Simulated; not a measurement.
```yaml
crystal:
  periodic: [false, false, false]
  atoms:
    - {symbol: Cd, position_ang: [0.006632, 0.002439, -0.000033]}
    - {symbol: C, position_ang: [0.007320, 0.012718, 2.040948]}
    - {symbol: N, position_ang: [0.001311, 0.016558, 3.207415]}
    - {symbol: C, position_ang: [-0.001204, -0.010250, -2.040981]}
    - {symbol: N, position_ang: [-0.014060, -0.021464, -3.207349]}
basis:
  gaussian: {orbitals: def2-TZVP, fitting: {mean_field: cc-pVTZ-jkfit}}
hamiltonian: {xc: {name: PBE0}}
output: {forces: true}
```

```sh
$ dft run in.yaml --threads 4 --pin off --events-out ev --progress --plain --max-ram 3916MiB
```

Shortened log:

```
Functional definition: PBE0
Error: [file] the basis set cc-pVTZ-JKFIT has no functions for Cd
```

In the def2 sets Cd takes a core potential; there is no spin–orbit coupling.

The run behind this (5 atoms in its input) lasted 0.05 s of wall time on 4 threads of Arm Neoverse V2. The host was shared with other jobs. The program was a development build.
